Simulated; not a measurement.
Reactions of `[F][Al]([F])[Zn][O][SiH3]`.

Program: an electronic-structure code. Geometries: PBE0-D4/def2-TZVP. ΔE: electronic, gas phase. CCSD(T)/CBS is the MP2 limit (def2-TZVPP, def2-QZVPP) plus CCSD(T) − MP2 in def2-TZVPP, frozen cores. This one scheme is used for every species, atoms too. Functionals use def2-TZVPP. Open shells (•) are unrestricted, without spin–orbit coupling. Spin–orbit coupling would lower the free atoms: a little for Al, F, O, Si. Scalar relativity is left out up to krypton. Each species was taken in one conformer, which may not be the lowest.

```
                                                                                   reaction  HF/CBS(def2) (kJ/mol)  B97M-V (kJ/mol)  CCSD/CBS(def2) (kJ/mol)  ωB97X-V (kJ/mol)
`[F][Al]([F])[Zn][O][SiH3]` + `N#CO[SiH3]` → `N#[C][Al]([F])[F]` + `[SiH3][O][Zn][O][SiH3]`                   -143             -120                     -143              -121
              `[F][Al]([F])[Zn][O][SiH3]` + `OO` → `[OH][Al]([F])[F]` + `[OH][Zn][O][SiH3]`                   -469             -427                     -458              -428
`[F][Al]([F])[Zn][O][SiH3]` + `CCO[SiH3]` → `C[CH2][Al]([F])[F]` + `[SiH3][O][Zn][O][SiH3]`                    -67              -60                      -74               -62
                  `[F][Al]([F])[Zn][O][SiH3]` + CH₃OH → `C[O][Zn][O][SiH3]` + `[F][AlH][F]`                     28               29                       33                33
               `[F][Al]([F])[Zn][O][SiH3]` + `CC` → `[SiH3][O][ZnH]` + `C[CH2][Al]([F])[F]`                     66               53                       59                54
                     `[F][Al]([F])[Zn][O][SiH3]` → Al• + 2 F• + 3 H• + O• + Si• + Zn (atom)                   2271             3037                     3022              3062
                  `[F][Al]([F])[Zn][O][SiH3]` + H₂S → `[F][Al]([F])[SH]` + `[SiH3][O][ZnH]`                    -59              -68                      -58               -59
                `[F][Al]([F])[Zn][O][SiH3]` + CH₃SH → `C[S][Al]([F])[F]` + `[SiH3][O][ZnH]`                    -48              -61                      -51               -52
                   `[F][Al]([F])[Zn][O][SiH3]` + NH₃ → `[NH2][Zn][O][SiH3]` + `[F][AlH][F]`                     47               44                       44                44
         `[F][Al]([F])[Zn][O][SiH3]` + `O[SiH3]` → `[SiH3][O][Zn][O][SiH3]` + `[F][AlH][F]`                    -12                1                       -1                 3
```

(1) Give the CCSD(T)/CBS values in the same order. (Estimate.)

Largest T1 diagnostic: 0.018, for Al•.

Results:

(1) The program gave: -141, -453, -74, 32, 57, 3067, -58, -52, 43, -1 kJ/mol.

Wall times of runs on species here (3 to 12 atoms): PBE0-D4/def2-TZVPP single point (21 runs), 0.25 to 7.5 s each on 2 to 4 threads, plus one NVIDIA H100 GPU for 3 of the runs; wB97X-V/def2-TZVPP single point (21 runs), 0.45 to 19 s each on 2 to 4 threads, plus one NVIDIA H100 GPU for 3 of the runs; MP2/def2-QZVPP single point (8 runs), 4.3 to 42 s each on 2 to 4 threads; PBE0-D4/def2-TZVP vibrational analysis (21 runs), 2.9 s to 4.4 min each on 2 to 4 threads, plus one NVIDIA H100 GPU for 3 of the runs. They ran on various AMD EPYC, Arm Neoverse and Intel Xeon processors (where recorded). Some hosts and some GPUs were shared, and the program was a development build.
